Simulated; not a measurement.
Reaction (formal exchange of groups at a Ga–O bond): `[CH3][GaH][O][InH2]` + BH₃ → `[BH2][GaH][CH3]` + `[OH][InH2]`

Gas-phase electronic energies from the program, PBE0-D4/def2-TZVP geometries. CCSD(T)/CBS is the MP2 limit (def2-TZVPP, def2-QZVPP) plus CCSD(T) − MP2 in def2-TZVPP, frozen cores. This one scheme is used for every species. Elements past krypton have def2 core potentials. For Ga, In outer-core shells are correlated without core-valence functions, which leaves a few kJ/mol of doubt a bond. Scalar relativity is left out up to krypton. Each species was taken in one conformer, which may not be the lowest.

| species | MP2/def2-TZVPP energy (Eh) |
| --- | --- |
| `[CH3][GaH][O][InH2]` | -2229.69501 |
| BH₃ | -26.51393 |
| `[BH2][GaH][CH3]` | -1989.78214 |
| `[OH][InH2]` | -266.38810 |

(1) Work out ΔE.

Largest T1 diagnostic among the species: 0.017.

## Answers

(1) ΔE = (-1989.78214) + (-266.38810) − (-2229.69501) − (-26.51393) = 0.03870 Eh = +101.6 kJ/mol. CCSD(T)/CBS gives +87.6 kJ/mol.

From PBE to PBE0 (25 % exact exchange), in def2-TZVPP and without D4, ΔE moves by +4.8 kJ/mol. The D4 term adds +5.4 kJ/mol with B3LYP and +3.1 kJ/mol with PBE0; it sums over pairs of atoms, weighted by their polarisabilities, and B3LYP, whose exchange is more repulsive, gets the larger term.

B3LYP here is the variant with VWN-RPA as its local correlation; programs differ in this.

Wall times of runs on species here (4 to 10 atoms): PBE0-D4/def2-TZVPP single point (4 runs), 0.45 to 3.9 s each; PBE0-D4/def2-TZVP vibrational analysis (4 runs), 3.5 s to 2.8 min each. They ran on 2 to 4 threads of AMD EPYC 7R13 or Arm Neoverse V1 (where recorded). Some hosts were shared with other jobs. The program was a development build.
